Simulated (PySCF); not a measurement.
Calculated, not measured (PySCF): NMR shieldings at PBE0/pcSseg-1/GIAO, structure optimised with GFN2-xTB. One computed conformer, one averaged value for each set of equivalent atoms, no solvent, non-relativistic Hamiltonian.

References, each an isolated molecule treated in the same way: TMS for $^{1}$H (31.72 ppm), $^{13}$C (186.93 ppm). Shifts are as computed. Against solution values, carbons near 30 ppm lie about +3 ppm off and those near 130 ppm about +5 ppm; carbons on Cl a further +6 ppm. Of 1211 compounds with measured shifts, 218 miss one by over three times the rms of a fit or turn the order of signals round; such compounds aren't used in these exercises. Carbons bonded to Cl come out too deshielded.

(1) Order these molecules by the shift of their most shielded carbon-bound hydrogen, lowest δ first.
A. C1=CC2C=CC12
B. CC(C)(C)[P@H](=O)C1CC1
C. FCC(Cl)(Cl)Cl
D. CC(C)P1(=O)[C@@H](C)[C@@H]1C
E. C=C[P@@](C)(=O)C(C)(C)C

(2) Order these molecules by the shift of their most deshielded carbon-bound hydrogen, lowest δ first.
A. FCC(Cl)(Cl)Cl
B. CC(C)P1(=O)[C@@H](C)[C@@H]1C
C. O=C=CC(F)(F)Cl
D. C=C[P@@](C)(=O)C(C)(C)C

(3) How many $^{13}$C and $^{1}$H signals does each give (equivalence by symmetry and fast rotation, but not about amide C–N or C=N bonds)? `C1=CC2C=CC12`, `C=C[P@@](C)(=O)C(C)(C)C`, `O=C=CC(F)(F)Cl`, `FCC(Cl)(Cl)Cl`, `CC(C)P1(=O)[C@@H](C)[C@@H]1C`, `CC(C)(C)[P@H](=O)C1CC1`

Answers

(1) B (0.31 ppm, hydrogen on a three-membered-ring carbon), D (0.65 ppm, hydrogen on a three-membered-ring carbon), E (1.12 ppm, hydrogen on a methyl carbon), A (4.06 ppm, hydrogen on an allylic sp3 CH), C (4.88 ppm, hydrogen on an sp3 CH2 bonded to F).

(2) B (1.52 ppm, hydrogen on a methyl carbon), C (4.10 ppm, hydrogen on a terminal carbon of a ketene), A (4.88 ppm, hydrogen on an sp3 CH2 bonded to F), D (6.87 ppm, hydrogen on a terminal =CH2 carbon).

(3) C1=CC2C=CC12: 2 C, 2 H; C=C[P@@](C)(=O)C(C)(C)C: 5 C, 5 H; O=C=CC(F)(F)Cl: 3 C, 1 H; FCC(Cl)(Cl)Cl: 2 C, 1 H; CC(C)P1(=O)[C@@H](C)[C@@H]1C: 7 C, 7 H; CC(C)(C)[P@H](=O)C1CC1: 5 C, 7 H.

Timing: 6 timed runs behind this (PBE0/pcSseg-1 NMR shielding; inputs of 8 to 24 atoms) needed 9.6 s to 3.4 min of wall time each (median 38 s), on one thread of Arm Neoverse V1 (where recorded). Some hosts were shared, so the times are rough.
